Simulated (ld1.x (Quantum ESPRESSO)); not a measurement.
The numbers below are computed, except where a source is named.
## Hardness and transferability of assorted potentials

Generated with ld1.x 7.5 (TM, RRKJ, ultrasoft, PAW), atompaw 4.2 or ONCVPSP 4.0.1. The cutoff is in Ry: for ld1.x and atompaw files where the sum of valence levels is converged to 10 mRy in a Bessel basis, for ONCV files where the hardest occupied wave has 1 mHa per electron of residual kinetic energy. The error is the largest all-electron minus pseudo excitation energy over each file’s own test configurations (ionisations up to +4, promotions, holes and added fractions of an electron), all of which were solved. The labels leave out finer settings (local radius, basis sizes, second energies), which also bear on the numbers. Spin-polarised tests are not counted. The rows are a selection from randomly drawn settings: files with unsolved tests, undetermined cutoffs or missed reference levels are left out.

A true bound ghost makes a file unfit for plane-wave use even where its test errors are small: the radial tests pick states by their node count and pass the ghost by.

| element | potential | cutoff (Ry) | largest error (meV) | bound ghosts |
| --- | --- | --- | --- | --- |
| Si | TM, PBEsol, scalar-relativistic, rc 1.25/1.50/1.45 (spd), local s, core correction yes, reference 3s2 3p2 | 50 | +62 | none |
| Cu | TM, PBE, scalar-relativistic, rc 1.10/1.05/1.30/1.40 (spdf), local p, core correction no, reference 3s2 3p6 3d10 4s0 4p0 | 160 | +863 | none |
| Tc | TM, Wu–Cohen, fully relativistic, rc 2.80/3.45/1.60 (spd), local p, core correction no, reference 4d5 5s1 5p0 | 50 | -185 | none |
| Hf | RRKJ, BP86, scalar-relativistic, rc 2.30/4.20/2.30 (spd), local s, core correction yes, reference 5d2 6s1.75 6p0.25 | 21 | -36 | none |
| W | PAW, PBE, scalar-relativistic, rc 2.80/3.25/2.30/1.20 (spdf), local smoothed, core correction yes, reference 4f14 5d4 6s2 6p0 | 140 | -1045 | none |
| Po | TM, PBE, scalar-relativistic, rc 1.50/2.10 (sp), local smoothed, core correction yes, reference 6s2 6p4 | 55 | -343 | d |

Problem. Fill in the row for Be: TM, PBE, scalar-relativistic, rc 2.35/4.20 (sp), local s, core correction no, reference 2s2 2p0.

Solution. cutoff 8 Ry, largest error -180 meV, bound ghosts: none.

Run times: 7 timed runs behind this needed 1 to 3 s of wall time each (median 1.6 s), on one thread (processor not recorded).
